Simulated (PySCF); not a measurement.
CBF$_{2}$NO (SMILES O=C=NB(F)F), singlet, at a GFN2-xTB geometry; HF/6-31G, IEF-PCM(water) (PySCF).

Starting point, a job that works:

PySCF was given this input:
```python
from pyscf import gto, scf, solvent

mol = gto.Mole()
mol.atom = '''
    B     0.497995   -0.392487    0.721870
    F     1.776533   -0.639011    0.862894
    F    -0.279599   -0.685537    1.740453
    N     0.004321    0.168513   -0.456687
    C    -0.761050    0.641157   -1.241672
    O    -1.428291    1.107105   -2.049078
'''
mol.basis = '6-31g'
mol.charge = 0
mol.spin = 0
mol.verbose = 4
mol.build()

mf = scf.RHF(mol)
mf = mf.PCM()
mf.with_solvent.method = 'IEF-PCM'
mf.with_solvent.eps = 78.3553
mf.kernel()
```

It converges to -390.76613 Eh.

Edit:
```diff
 mf.with_solvent.method = 'IEF-PCM'
-mf.with_solvent.eps = 78.3553
+mf.with_solvent.eps = 1.78
 mf.kernel()
```

**Question.** What happens when this is run?

**Answer.** The optical dielectric constant of water was typed for the static one. The run ends without an error, but with the wrong result: -390.75978 Eh against -390.76613 Eh for the correct input (3.98 kcal/mol).

Edit:
```diff
 mf = mf.PCM()
-mf.with_solvent.method = 'IEF-PCM'
+mf.with_solvent.method = 'IEFPCM-SMD'
 mf.with_solvent.eps = 78.3553
```

**Question.** Predict the outcome of the edited job.

**Answer.** The model's name is misspelt. The program stops before any SCF cycle: `RuntimeError: Unknown implicit solvent model: IEFPCM-SMD`.
